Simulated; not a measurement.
## Molecular dynamics of C2H2AlCl

Input:

```yaml
crystal:
  periodic: [false, false, false]
  atoms:
    - { symbol: Cl, position_ang: [-0.666903, -2.473464, 0.091877] }
    - { symbol: C, position_ang: [-0.477922, -0.682571, 0.125568] }
    - { symbol: C, position_ang: [0.858521, -0.085324, 0.105514] }
    - { symbol: Al, position_ang: [-0.478361, 1.147061, -0.216814] }
    - { symbol: H, position_ang: [1.881374, -0.516501, 0.303923] }
    - { symbol: H, position_ang: [-1.119866, 2.448541, -0.626371] }
magnetization:
  spin_polarized: true
basis:
  gaussian: { orbitals: STO-3G }
hamiltonian:
  xc: b3lyp
md:
  timestep: 3.0
  n_steps: 100
  ensemble: nvt_langevin
  temperature: 2000.0
  initial_velocities: maxwell_boltzmann
  seed: 49845
  friction: 0.05
```

Launched with:

```bash
$ dft run input.yaml --threads 1 --pin off --max-ram 2048MiB --backend cpu --events-out ev --progress --plain --runs-dir out
```

It goes on from the last frame of an earlier run, with new velocities.

Output, in part (one step line in 4, the closing report, with atoms numbered from 0):

```
md step     0: t =     0.00 fs  T =  1666.7 K  F+E_penalty+E_count = -20981.90744941 eV  E_kin = 1.292600 eV  (25 SCF iters)
md step     4: t =    12.00 fs  T =  2651.0 K  F+E_penalty+E_count = -20981.96388806 eV  E_kin = 2.056004 eV  (28 SCF iters)
md step     8: t =    24.00 fs  T =  1443.2 K  F+E_penalty+E_count = -20981.37608713 eV  E_kin = 1.119300 eV  (29 SCF iters)
md step    12: t =    36.00 fs  T =  6526.2 K  F+E_penalty+E_count = -20977.59588383 eV  E_kin = 5.061435 eV  (132 SCF iters)
md step    16: t =    48.00 fs  T =  3037.4 K  F+E_penalty+E_count = -20975.99028559 eV  E_kin = 2.355671 eV  (33 SCF iters)
md step    20: t =    60.00 fs  T =  1213.4 K  F+E_penalty+E_count = -20974.64271689 eV  E_kin = 0.941048 eV  (47 SCF iters)
md step    24: t =    72.00 fs  T =  2325.8 K  F+E_penalty+E_count = -20974.92519758 eV  E_kin = 1.803770 eV  (43 SCF iters)
md step    28: t =    84.00 fs  T =  1384.7 K  F+E_penalty+E_count = -20975.53708237 eV  E_kin = 1.073898 eV  (33 SCF iters)
md step    32: t =    96.00 fs  T =  2330.7 K  F+E_penalty+E_count = -20975.95153571 eV  E_kin = 1.807608 eV  (32 SCF iters)
md step    36: t =   108.00 fs  T =  1900.8 K  F+E_penalty+E_count = -20974.99554727 eV  E_kin = 1.474164 eV  (40 SCF iters)
md step    40: t =   120.00 fs  T =  1710.1 K  F+E_penalty+E_count = -20973.91203796 eV  E_kin = 1.326305 eV  (48 SCF iters)
md step    44: t =   132.00 fs  T =  2825.8 K  F+E_penalty+E_count = -20975.12622110 eV  E_kin = 2.191581 eV  (39 SCF iters)
md step    48: t =   144.00 fs  T =  1425.5 K  F+E_penalty+E_count = -20975.48272798 eV  E_kin = 1.105590 eV  (33 SCF iters)
md step    52: t =   156.00 fs  T =  1198.5 K  F+E_penalty+E_count = -20975.49332528 eV  E_kin = 0.929515 eV  (32 SCF iters)
md step    56: t =   168.00 fs  T =  1296.5 K  F+E_penalty+E_count = -20975.52677656 eV  E_kin = 1.005501 eV  (32 SCF iters)
md step    60: t =   180.00 fs  T =   966.4 K  F+E_penalty+E_count = -20975.08873250 eV  E_kin = 0.749479 eV  (37 SCF iters)
md step    64: t =   192.00 fs  T =  1505.7 K  F+E_penalty+E_count = -20975.39324388 eV  E_kin = 1.167727 eV  (32 SCF iters)
md step    68: t =   204.00 fs  T =  2520.3 K  F+E_penalty+E_count = -20975.65844832 eV  E_kin = 1.954676 eV  (31 SCF iters)
md step    72: t =   216.00 fs  T =  2726.1 K  F+E_penalty+E_count = -20975.37158265 eV  E_kin = 2.114272 eV  (32 SCF iters)
md step    76: t =   228.00 fs  T =  3378.3 K  F+E_penalty+E_count = -20975.99115689 eV  E_kin = 2.620102 eV  (42 SCF iters)
md step    80: t =   240.00 fs  T =  1904.3 K  F+E_penalty+E_count = -20975.78564047 eV  E_kin = 1.476931 eV  (34 SCF iters)
md step    84: t =   252.00 fs  T =  2377.3 K  F+E_penalty+E_count = -20976.26069556 eV  E_kin = 1.843737 eV  (33 SCF iters)
md step    88: t =   264.00 fs  T =  1148.4 K  F+E_penalty+E_count = -20975.80663674 eV  E_kin = 0.890617 eV  (33 SCF iters)
md step    92: t =   276.00 fs  T =  1962.3 K  F+E_penalty+E_count = -20976.25128774 eV  E_kin = 1.521869 eV  (33 SCF iters)
md step    96: t =   288.00 fs  T =  2468.9 K  F+E_penalty+E_count = -20975.01090383 eV  E_kin = 1.914766 eV  (30 SCF iters)
md step   100: t =   300.00 fs  T =  1925.0 K  F+E_penalty+E_count = -20975.71188124 eV  E_kin = 1.492927 eV  (82 SCF iters)
Total energy: -20975.71210549 eV, -770.8432020284 hartree
Atom 0 at     0.103478    -3.361032    -0.238877 Å, force    -0.668623     2.520750     0.500840 eV/Å
Atom 1 at    -0.400427    -1.579011     0.053191 Å, force     1.272757    -5.243091    -0.337335 eV/Å
Atom 2 at    -0.607249    -0.427965    -0.303605 Å, force     0.914513    -1.120704    -1.739641 eV/Å
Atom 3 at    -1.229111     1.015883     0.419328 Å, force    -1.508771     5.730331     0.605751 eV/Å
Atom 4 at     4.814329    -1.476977    -0.160398 Å, force     0.000162     0.000033    -0.000005 eV/Å
Atom 5 at    -1.213707     2.461053    -0.389581 Å, force    -0.010038    -1.887319     0.970389 eV/Å
Dipole moment:    -0.277719     0.499431     0.377136 e Å
```

The run went to its last step. A step of 3 fs is long for free X–H stretches (periods near 10 fs) and can bias their spread and the temperature. A run of 0.3 ps of so small a system gives no equilibrium averages. Limits of this set-up: minimal basis.

Parted: C2–Al4 1.86 → 2.75 Å, C3–H5 1.13 → 5.52 Å. It ends as C2HAlCl + H. Pairs count as bonded within 1.25 times the sum of covalent radii (0.12 Å more for H–H).

Last frame:

```xyz
6
Properties=species:S:1:pos:R:3
Cl 0.103 -3.361 -0.239
C -0.400 -1.579 0.053
C -0.607 -0.428 -0.304
Al -1.229 1.016 0.419
H 4.814 -1.477 -0.160
H -1.214 2.461 -0.390
```

Run time: 2.7 min on 1 CPU thread of a shared host.
